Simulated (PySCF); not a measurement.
Several structures and their simulated spectra, in scrambled order.

A. `InChI=1S/C4H5F3/c1-3(5)2-4(3,6)7/h2H2,1H3/t3-/m0/s1`
B. `InChI=1S/C7H12NPSi/c1-5(2)6-3-8-7(10)4-9-6/h3-5H,1-2,10H3`
C. SMILES C/C=N\N(C)CC

Spectrum 1. 13C{1H} NMR (computed): δ 185.9 (C), 167.1 (C), 163.4 (CH), 153.8 (CH), 41.9 (CH), 32.4 (CH3).

Spectrum 2. 13C{1H} NMR (computed): δ 118.5 (CH), 48.5 (CH2), 47.6 (CH3), 17.7 (CH3), 11.6 (CH3).

Spectrum 3. 13C{1H} NMR (computed): δ 118.1 (C, ddd, J = 375.3, 364.2, 8.1 Hz), 81.2 (C, ddd, J = 300.5, 8.5, 6.0 Hz), 24.2 (CH2, dt, J = 11.8, 7.4 Hz), 18.6 (CH3, dd, J = 20.5, 4.6 Hz).

All values are calculated (PySCF): coordinates at the GFN2-xTB level, spin–spin couplings from B3LYP/pcJ-1 (spin–dipole term left out of most H,H and C,H couplings), σ from GIAO-PBE0/pcSseg-1. Equivalent nuclei averaged, non-relativistic, one conformer, no solvent.

δ = σ(ref) − σ, references computed at the same level: TMS for 13C (186.93 ppm). Splittings of carbon signals by F and P are missing where no couplings were computed. One-bond C–F couplings are unscaled and too large by tens of Hz. Shifts are as computed. Against solution values, carbons near 30 ppm lie about +3 ppm off and those near 130 ppm about +5 ppm. Of 1211 compounds with measured shifts, 218 miss one by over three times the rms of a fit or turn the order of signals round; such compounds aren't used in these exercises.

Which spectrum belongs to which compound?

## Answers

1–B, 2–C, 3–A.

- Spectrum 1 (B): 6 13C signals; δC 153.8 is an aromatic CH next to a ring nitrogen; δC 41.9 is an sp3 CH on an aromatic ring.
- Spectrum 2 (C): 5 13C signals; δC 48.5 is an sp3 CH2 bonded to N; δC 47.6 is a methyl carbon bonded to N.
- Spectrum 3 (A): 4 13C signals; δC 118.1 is a three-membered-ring carbon; δC 81.2 is a three-membered-ring carbon.

Wall-clock times: B3LYP/pcJ-1 indirect spin-spin coupling (12 atoms), 40 s; PBE0/pcSseg-1 NMR shielding (3 runs, 12 to 22 atoms), 12 to 87 s each. They ran on one thread of AMD EPYC 9R45 (where recorded). Each time covers all that its run computed. Some hosts were shared with other jobs.
